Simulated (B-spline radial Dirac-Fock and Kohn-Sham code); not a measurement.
# Binding energies of Pu⁴⁺ in different valence configurations

These are calculated numbers from a radial B-spline solver; the model is Dirac-Fock (average of configuration) total-energy differences with a finite nucleus, the Breit interaction including its frequency dependence, and self-energy and vacuum-polarisation corrections. The model has no electron correlation.

Reference: the tabulated ground configuration [Rn] 5f4, with 2s 23164.2 eV, 2p1/2 22317.3 eV, 4s 1617.9 eV, 4d3/2 904.3 eV, 4f5/2 489.4 eV, 5d5/2 157.2 eV, Kα1 103724.4 eV, Kβ1 117206.3 eV, Lα1 14276.4 eV, Lβ2 17250.5 eV.

Shifts from the reference in eV.

```csv
configuration,average energy,2s,2p1/2,4s,4d3/2,4f5/2,5d5/2,Kα1,Kβ1,Lα1,Lβ2
[Rn] 5f3 7s1,+12.29,+9.08,+8.97,+9.44,+9.34,+9.29,+7.82,-0.59,-1.05,-0.41,-0.25
[Rn] 5f2 6d2,+21.11,+13.09,+12.89,+13.97,+13.86,+13.73,+10.87,-0.87,-1.92,-0.96,-0.74
[Rn] 5f3 6d1,+9.02,+6.42,+6.32,+6.85,+6.80,+6.74,+5.40,-0.42,-0.92,-0.46,-0.37
[Rn] 5f2 7s2,+30.06,+18.73,+18.45,+19.45,+19.18,+19.08,+15.90,-1.18,-2.14,-0.86,-0.47
[Rn] 5f3 7p1,+19.57,+10.35,+10.24,+10.71,+10.61,+10.56,+9.06,-0.56,-1.03,-0.42,-0.25
```
